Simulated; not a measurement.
Pr+, 58 electrons, occupied as [Xe] 4f3 6s1 (the NIST ground configuration).

Calculated with a radial shooting solver on a logarithmic mesh with Libxc functionals: Dirac Kohn-Sham, PBE, spin-unpolarised, spherical densities, point nucleus; open shells fill j = l - 1/2 first.

Energy parts (hartree):
total: -9242.4226
kinetic: 9942.1272
electron-nucleus: -22541.7710
Hartree: 3573.7689
exchange-correlation: -216.5477

Orbitals (lengths in bohr, moments of r in powers of bohr; r(90%) holds 90 % of the orbital's charge):
| orbital | occ. | eigenvalue (hartree) | <r^4> | <1/r> | r(90%) |
|---|---|---|---|---|---|
| 1s1/2 | 2 | -1535.586 | 1.645e-06 | 64.70 | 0.0435 |
| 2s1/2 | 2 | -247.0997 | 0.0002690 | 15.28 | 0.159 |
| 2p1/2 | 2 | -233.5324 | 0.0001688 | 15.26 | 0.142 |
| 2p3/2 | 4 | -215.8099 | 0.0002122 | 13.77 | 0.150 |
| 3s1/2 | 2 | -53.46798 | 0.01086 | 5.527 | 0.400 |
| 3p1/2 | 2 | -47.70115 | 0.01007 | 5.440 | 0.393 |
| 3p3/2 | 4 | -44.18985 | 0.01197 | 5.067 | 0.410 |
| 3d3/2 | 4 | -34.13438 | 0.009068 | 4.934 | 0.384 |
| 3d5/2 | 6 | -33.37763 | 0.009568 | 4.840 | 0.389 |
| 4s1/2 | 2 | -10.79312 | 0.2788 | 2.290 | 0.895 |
| 4p1/2 | 2 | -8.63579 | 0.3264 | 2.185 | 0.932 |
| 4p3/2 | 4 | -7.88058 | 0.3868 | 2.062 | 0.972 |
| 4d3/2 | 4 | -4.34076 | 0.5994 | 1.840 | 1.09 |
| 4d5/2 | 6 | -4.20833 | 0.6335 | 1.809 | 1.10 |
| 5s1/2 | 2 | -1.64551 | 9.711 | 0.8796 | 2.17 |
| 5p1/2 | 2 | -1.07357 | 16.79 | 0.7710 | 2.49 |
| 5p3/2 | 4 | -0.97123 | 20.63 | 0.7275 | 2.62 |
| 6s1/2 | 1 | -0.29665 | 519.9 | 0.3085 | 5.91 |
| 4f5/2 | 3 | -0.26159 | 13.24 | 1.190 | 2.09 |
| 4f7/2 | 0 | -0.24904 | 14.74 | 1.175 | 2.14 |

The highest occupied level is 4f5/2 at -7.118 eV. Summed over all electrons, <r^2> = 62.22 bohr^2, which gives a Langevin (diamagnetic) susceptibility term of -49.3 x 10^-6 cm^3/mol.

Run time: the run behind this took 0.16 s (wall time) on one thread of Arm Neoverse V2. The host was shared, so the time is rough.
